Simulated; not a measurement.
Reaction (redistribution): `N=C[CH2][SnH3]` + `CCO[SiH3]` → `CC[O][SnH3]` + `N=CC[SiH3]`

Program: an electronic-structure code. Geometries: PBE0-D4/def2-TZVP. ΔE: electronic, gas phase. CBS: MP2 limit from def2 TZ/QZ plus the TZ coupled-cluster correction, frozen cores. DFT in def2-TZVPP. def2 core potentials past Kr. For Sn outer-core shells are correlated without core-valence functions, which leaves a few kJ/mol of doubt a bond. One conformer a species, not always the lowest.

`N=C[CH2][SnH3]`:

```xyz
11

N    -1.383   -1.264    1.182
C    -0.963   -0.926    0.035
C    -0.678    0.480   -0.313
Sn    1.446    0.870   -0.131
H    -1.499   -2.274    1.243
H    -0.760   -1.658   -0.760
H    -0.948    0.706   -1.346
H    -1.188    1.161    0.369
H     2.305   -0.307   -1.024
H     1.887    0.790    1.512
H     1.779    2.421   -0.765
```

`CCO[SiH3]`:

Cartesian coordinates in Å:
```
C 1.048 1.510 0.573
C -0.106 0.686 0.060
O 0.280 -0.675 0.001
Si -0.738 -1.855 -0.515
H 1.911 1.412 -0.089
H 0.768 2.565 0.625
H 1.341 1.178 1.571
H -0.407 1.032 -0.938
H -0.976 0.798 0.721
H -1.179 -1.603 -1.916
H -1.956 -1.921 0.342
H 0.014 -3.128 -0.436
```

`CC[O][SnH3]`:

Cartesian coordinates in Å:
```
C -1.196 -0.931 1.334
C 0.019 -0.395 0.613
O -0.400 0.314 -0.530
Sn 0.957 1.144 -1.686
H -1.762 -1.596 0.680
H -0.900 -1.488 2.227
H -1.850 -0.111 1.636
H 0.682 -1.231 0.338
H 0.593 0.255 1.293
H 1.821 2.272 -0.736
H 0.049 1.867 -2.926
H 1.988 -0.101 -2.242
```

`N=CC[SiH3]`:

```xyz
11

N     0.082    2.243   -0.417
C     0.229    1.278    0.386
C    -0.563    0.017    0.465
Si    0.362   -1.426   -0.334
H    -0.710    2.080   -1.042
H     1.058    1.354    1.099
H    -0.748   -0.253    1.510
H    -1.530    0.129   -0.036
H    -0.407   -2.682   -0.135
H     0.526   -1.170   -1.787
H     1.702   -1.572    0.292
```

| level | ΔE (kJ/mol) |
| --- | --- |
| r2SCAN-D4 | 62.4 |
| r2SCAN | 62.4 |
| CCSD/def2-TZVPP | 69.8 |
| CCSD(T)/def2-TZVPP | 67.9 |

Question: What does CCSD(T)/CBS give? (An estimate is asked.)

Answer: The calculation gave: +65.0 kJ/mol. The listed levels differ from it by -2.6, -2.6, 4.8, 2.9 kJ/mol.

Largest T1 diagnostic among the species: 0.013.

From PBE to PBE0 (25 % exact exchange), in def2-TZVPP and without D4, ΔE moves by +5.8 kJ/mol.

CCSD(T)/CBS has its own doubt, a few kJ/mol and more with outer-core shells, so smaller differences from it don't rank the levels.

Wall-clock times of runs on species here (11 to 12 atoms): PBE0-D4/def2-TZVPP single point (4 runs), 2.4 to 4.1 s each; r2SCAN-D4/def2-TZVPP single point (4 runs), 4.3 to 6 s each; PBE0-D4/def2-TZVP relaxation (4 runs), 17 to 31 s each; PBE0-D4/def2-TZVP vibrational analysis (3 runs), 2 to 2.9 min each; CCSD(T)/def2-TZVPP single point (4 runs), 1.8 to 5.6 min each. They ran on 2 to 4 threads of Arm Neoverse V1 or Arm Neoverse V2. The hosts were shared, and the program was a development build.
